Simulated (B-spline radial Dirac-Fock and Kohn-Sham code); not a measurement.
## Cm⁶⁺ 5p1/2: cross section and angular parameters

System: curium as Cm⁶⁺, 1s2 2s2 2p6 3s2 3p6 3d10 4s2 4p6 4d10 4f14 5s2 5p6 5d10 5f4 6s2 6p6; threshold 399.3 eV (orbital energy of the model). These are calculated numbers from a B-spline atomic structure program; the model is Dirac-Hartree-Slater photoionisation with a Latter tail; cross sections with all multipoles, angular parameters from the dipole term and its interference with E2.

Input of the calculation (task.json; shells as n, l, electrons):

```json
{"items": [{
  "Z": 96,
  "q": 6,
  "cfg": [[1, 0, 2], [2, 0, 2], [2, 1, 6], [3, 0, 2], [3, 1, 6], [3, 2, 10], [4, 0, 2], [4, 1, 6], [4, 2, 10], [4, 3, 14], [5, 0, 2], [5, 1, 6], [5, 2, 10], [5, 3, 4], [6, 0, 2], [6, 1, 6]],
  "A": 247,
  "rrms": 5.8153,
  "do": "xps",
  "hv": [94.6, 110.0, 127.0, 139.0, 150, 162.0, 279.0, 300, 328.0, 400, 473.0, 549.0, 600, 627.0, 637.0, 987.0, 1230.0, 1253.6, 1770.0, 2000.0, 2200.0, 2600.0, 4330.0, 5100.0, 5414.7, 6330.0, 7770.0, 8500.0, 9251.7, 12000]
}]}
```

Launch: `python xray2_run.py task.json out`

For linearly polarised light dσ/dΩ = σ/(4π) [1 + β P₂(cos θ) + (δ + γ cos²θ) sin θ cos φ], with θ from the polarisation vector and φ the angle between the beam and the projection of the electron momentum on the plane normal to the polarisation.

```tsv
hν (eV)	σ (kb)	β	γ	δ
473	37.3	0.219	0.210	0.030
549	27.3	-0.044	-0.013	0.069
600	23.6	-0.063	-0.038	0.078
627	22.1	-0.043	-0.026	0.080
637	21.6	-0.031	-0.018	0.080
987	13.8	0.660	0.474	0.040
1230	11.3	0.994	0.647	0.017
1253.6	11.1	1.019	0.656	0.015
1770	7.67	1.366	0.671	-0.007
2000	6.70	1.451	0.620	-0.011
2200	6.02	1.506	0.568	-0.012
2600	4.95	1.582	0.462	-0.014
4330	2.45	1.701	0.123	-0.014
5100	1.91	1.714	0.051	-0.014
5414.7	1.73	1.717	0.032	-0.014
6330	1.35	1.719	0.006	-0.014
7770	0.947	1.711	0.027	-0.013
8500	?	?	?	?
9251.7	0.692	1.698	0.098	-0.012
12000	0.423	1.667	0.292	-0.009
```

Task: Give the values at 8500 eV.

Result: σ = 0.807 kb, β = 1.705, γ = 0.057, δ = -0.013.
